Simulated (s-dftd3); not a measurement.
C2H10Al2O4, singlet, at a GFN2-xTB geometry (such geometries of metal compounds can be far from the true shape); D3(zero) for tpss run with s-dftd3 1.4.0.

Here is a job for s-dftd3.
```
$ s-dftd3 mol.xyz --zero tpss --json dftd3.json --noedisp --grad

# file mol.xyz
18

Al     1.27861664    -0.10478913    -0.00879224
Al    -1.27847983     0.10484609     0.02037651
C     -0.03670196     1.75562341    -0.31964601
H      0.98916116     1.90607584     0.06485734
H     -0.64017985     2.51850419     0.18371512
H     -0.01312590     2.02294181    -1.37683142
O      1.80905857    -0.01905133     1.54985466
H      2.01234836    -0.03476708     2.47020330
O      2.29792983     0.02830284    -1.29494058
H      2.83484455     0.05258999    -2.06927220
C      0.02934674    -1.75868539    -0.30314788
H     -0.98713227    -1.90523122     0.10693582
H      0.64463238    -2.51665061     0.19329687
H     -0.01915844    -2.03638178    -1.35680243
O     -1.77195451     0.03449775     1.59188330
H     -1.95345427     0.05928468     2.51657720
O     -2.32786724    -0.04076578    -1.23997014
H     -2.88291617    -0.07260220    -2.00112969
```

What the program printed (banner, timings and long lists left out):

```
-----------------------------------
 s i m p l e   D F T - D 3  v1.4.0
-----------------------------------

Zero (Chai-Head-Gordon) damping: tpss-D3(0)
--------------------
  s6         1.0000
  s8         1.1050
  s9         0.0000
 rs6         1.1660
 rs8         1.0000
 alp        14.0000
--------------------

Dispersion energy:      -1.1754844793843E-02 Eh

Gradient norm:           1.6590371855814E-03 Eh/a0
--------------------------------------------------
     #    Z           dE/dx      dE/dy      dE/dz
--------------------------------------------------
     1   13 Al    1.072E-04 -1.291E-04 -1.484E-04
     2   13 Al   -1.107E-04  1.276E-04 -1.471E-04
     3    6 C     8.497E-07  4.271E-04 -8.580E-05
     4    1 H    -2.091E-04  1.770E-04 -3.658E-05
     5    1 H     8.592E-05  1.551E-04 -8.479E-05
     6    1 H     1.295E-05  7.897E-05  1.700E-04
     7    8 O     4.931E-04  4.089E-05  3.989E-04
     8    1 H     1.811E-04 -1.719E-05  1.397E-04
     9    8 O     6.390E-04 -8.091E-06 -2.904E-04
    10    1 H     1.708E-04 -2.465E-05 -8.348E-05
    11    6 C    -2.826E-06 -4.279E-04 -8.155E-05
    12    1 H     2.082E-04 -1.773E-04 -3.977E-05
    13    1 H    -8.788E-05 -1.559E-04 -8.121E-05
    14    1 H    -8.925E-06 -7.729E-05  1.710E-04
    15    8 O    -4.835E-04 -3.691E-05  4.108E-04
    16    1 H    -1.778E-04  1.858E-05  1.438E-04
    17    8 O    -6.456E-04  5.309E-06 -2.753E-04
    18    1 H    -1.728E-04  2.385E-05 -7.966E-05
--------------------------------------------------

Virial:
--------------------------------------------------
      component           x          y          z
--------------------------------------------------
          x       1.166E-02 -5.796E-04 -7.736E-05
          y      -5.796E-04  6.237E-03  9.931E-08
          z      -7.736E-05  9.931E-08  4.866E-03
--------------------------------------------------

[Info] JSON dump of results written to 'dftd3.json'
```
